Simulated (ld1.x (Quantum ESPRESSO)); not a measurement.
**How hard is this uranium PAW potential?**

- Element: U
- Generator: ld1.x (Quantum ESPRESSO) 7.5
- Type: PAW
- Functional: BLYP
- Relativity: scalar-relativistic
- Frozen core: [Xe] 4f14 5d10
- Valence charge: 14
- Reference configuration: 5f3 6s2 6p6 6d1 7s2 7p0
- Partial waves: 6s (bound): rcut 2.00, rcutus 2.15 bohr; 7s (bound): rcut 2.00, rcutus 2.15 bohr; 6p (bound): rcut 2.55, rcutus 2.85 bohr; 7p (bound, empty): rcut 2.55, rcutus 2.85 bohr; 6d (bound): rcut 4.05, rcutus 4.35 bohr; 6d channel at 2.3 Ry: rcut 4.05, rcutus 4.35 bohr; 5f (bound): rcut 1.15, rcutus 1.30 bohr; 5f channel at 0.15 Ry: rcut 1.15, rcutus 1.30 bohr
- Local potential: all-electron potential smoothed inside 3.85 bohr (lloc = -2)
- Core correction: Bessel-smoothed model core, default radius (core density twice the valence density)
- Augmentation charge: PSQ, inside the norm-conserving radii

The pseudo-atom Hamiltonian at the reference potential is diagonalised in spherical Bessel functions j_l(qr) that vanish at 20 bohr, with q² up to the cutoff. All-electron valence levels (Ry): 6s -3.5035, 7s -0.3011, 6p -1.6915, 7p -0.0766, 6d -0.1590, 5f -0.2282.

Question: How do the lowest levels (Ry) of each channel move with the cutoff, and are there ghosts?

Answer:

```
cutoff (Ry)     s #1     s #2     s #3     p #1     p #2     d #1    d #2     f #1  Σ f·Δε (mRy)
          8  -3.4777  -0.2930  -0.0025  -1.6877  -0.0622  -0.1590  0.0447   0.0877        1039.3
         15  -3.5032  -0.3006  -0.0034  -1.6914  -0.0762  -0.1590  0.0447   0.0876         950.5
         25  -3.5035  -0.3011  -0.0035  -1.6915  -0.0765  -0.1590  0.0447   0.0876         947.8
         40  -3.5036  -0.3011  -0.0035  -1.6915  -0.0765  -0.1590  0.0447   0.0862         943.5
         60  -3.5036  -0.3011  -0.0035  -1.6915  -0.0765  -0.1590  0.0447  -0.1802         144.2
         90  -3.5036  -0.3011  -0.0035  -1.6915  -0.0765  -0.1590  0.0447  -0.2271           3.7
        120  -3.5036  -0.3011  -0.0035  -1.6915  -0.0765  -0.1590  0.0447  -0.2279           1.3
        180  -3.5036  -0.3011  -0.0035  -1.6915  -0.0765  -0.1590  0.0447  -0.2282           0.3
        400  -3.5036  -0.3011  -0.0035  -1.6915  -0.0765  -0.1590  0.0447  -0.2283           0.0
```

Result: no extra level below or beside the all-electron valence levels (s, p, d, f tested); 10 mRy is reached at 80 Ry and 1 mRy at 140 Ry.

Test run stopped at test 5 of 7 (negative rho).

The calculation behind this took 3.1 s of wall time on one thread (processor not recorded).
